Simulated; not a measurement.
Reactions of `F[SiH](Cl)[O][GeH3]`.

Program: an electronic-structure code. Geometries: PBE0-D4/def2-TZVP. ΔE: electronic, gas phase. CCSD(T)/CBS adds triple-zeta CCSD(T) − MP2 to the extrapolated MP2 energy (def2 sets, frozen cores). This one scheme is used for every species. Functionals use def2-TZVPP. B3LYP here is the variant with VWN-RPA as its local correlation; programs differ in this. Elements past krypton have def2 core potentials. For Ga, Ge, Sn outer-core shells are correlated without core-valence functions, which leaves a few kJ/mol of doubt a bond. Scalar relativity is left out up to krypton. Each species was taken in one conformer, which may not be the lowest.

```
                                                                                 reaction  B3LYP-D4 (eV)  CCSD(T)/CBS(def2) (eV)
                     `F[SiH](Cl)[O][GeH3]` + `[SnH4]` → `F[SiH2][O][GeH3]` + `[Cl][SnH3]`           0.24                    0.22
`F[SiH](Cl)[O][GeH3]` + `[CH3][Ga]([CH3])[OH]` → `[CH3][Ga]([OH])[GeH3]` + `CO[SiH](F)Cl`           0.86                    0.98
      `F[SiH](Cl)[O][GeH3]` + `C[Si](O)(Cl)Cl` → `O[SiH](F)[O][GeH3]` + `C[Si](Cl)(Cl)Cl`           0.06                    0.04
                  `F[SiH](Cl)[O][GeH3]` + `C[SiH2]O` → `C[SiH](F)Cl` + `O[SiH2][O][GeH3]`           0.02                    0.01
                                 `F[SiH](Cl)[O][GeH3]` + H₂S → `F[SiH](S)[O][GeH3]` + HCl           0.52                    0.52
                   `F[SiH](Cl)[O][GeH3]` + `O[SiH3]` → `F[SiH](Cl)O[SiH3]` + `[OH][GeH3]`           0.03                    0.04
       `F[SiH](Cl)[O][GeH3]` + `C[SiH](S)Cl` → `C[Si@@H](Cl)S[Si@@H](F)Cl` + `[OH][GeH3]`           0.72                    0.73
              `F[SiH](Cl)[O][GeH3]` + `CCC[SiH3]` → `[SiH3]C[CH2][GeH3]` + `CO[SiH](F)Cl`           1.15                    1.17
       `F[SiH](Cl)[O][GeH3]` + `[SH][SnH2][SH]` → `F[SiH](S)[O][GeH3]` + `[SH][SnH2][Cl]`           0.18                    0.20
```

Largest T1 diagnostic: 0.013, for `[SnH4]`.

Wall times of runs on species here (2 to 14 atoms): PBE0-D4/def2-TZVPP single point (25 runs), 0.2 to 4.5 s each on 2 to 4 threads, plus one NVIDIA H100 GPU for 2 of the runs; PBE0-D4/def2-TZVP vibrational analysis (23 runs), 1.5 s to 3.2 min each on 2 to 4 threads. They ran on various AMD EPYC, Arm Neoverse and Intel Xeon processors (where recorded). Some hosts and some GPUs were shared, and the program was a development build.
